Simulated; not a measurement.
Reactions of `CO[Si]C`.

Gas-phase electronic energies from the program, PBE0-D4/def2-TZVP geometries. CBS: MP2 limit from def2 TZ/QZ plus the TZ coupled-cluster correction, frozen cores. This one scheme is used for every species. DFT in def2-TZVPP. Elements past krypton have def2 core potentials. For Cd, Ge, Se, Sn outer-core shells are correlated without core-valence functions, which leaves a few kJ/mol of doubt a bond. Scalar relativity is left out up to krypton. Each species was taken in one conformer, which may not be the lowest.

```
                                                         reaction  B2PLYP (eV)  PBE-D4 (eV)  PBE0-D4 (eV)  CCSD(T)/CBS(def2) (eV)
              `CO[Si]C` + `CN(C)B(F)F` → `C[Si]N(C)C` + `COB(F)F`         0.09         0.05          0.05                    0.05
`CO[Si]C` + `C[S][GeH]([F])[F]` → `C[Si]F` + `C[O][GeH]([F])[S]C`        -0.07        -0.04         -0.06                   -0.13
        `CO[Si]C` + `CO[SiH2][SeH]` → `CO[SiH2][Se]C` + `CO[SiH]`         0.45         0.44          0.46                    0.45
                        `CO[Si]C` + `C#CCS` → `C[Si]S` + `C#CCOC`         0.42         0.31          0.32                    0.42
            `CO[Si]C` + `FC1N[SiH2]1` → `CN1[SiH2]C1F` + `C[Si]O`        -0.33        -0.33         -0.34                   -0.34
                          `CO[Si]C` + `CCSC` → `CC[Si]OC` + `CSC`         0.17         0.16          0.16                    0.17
                          `CO[Si]C` + `CCBS` → `CC[Si]C` + `COBS`         0.30         0.27          0.25                    0.27
  `CO[Si]C` + `[OH][SnH2][Cl]` → `C[SiH]` + `C[O][SnH]([OH])[Cl]`         1.27         1.26          1.27                    1.18
                `CO[Si]C` + `Oc1ccccc1` → `C[Si]O` + `COc1ccccc1`        -0.10        -0.08         -0.09                   -0.11
        `CO[Si]C` + `[SH][Cd][Cl]` → `CO[Si]Cl` + `[CH3][Cd][SH]`        -0.30        -0.35         -0.25                   -0.22
```

Largest T1 diagnostic: 0.015, for `CO[SiH]`.

Wall-clock times of runs on species here (4 to 16 atoms): PBE-D4/def2-TZVPP single point (30 runs), 1.1 to 6.5 s each on 2 to 4 threads, plus one NVIDIA H100 GPU for 4 of the runs; PBE0-D4/def2-TZVP vibrational analysis (26 runs), 16 s to 4.5 min each on 2 to 4 threads, plus one NVIDIA H100 GPU for 2 of the runs. They ran on various AMD EPYC, Arm Neoverse and Intel Xeon processors (where recorded). Some hosts and some GPUs were shared with other jobs. The program was a development build.
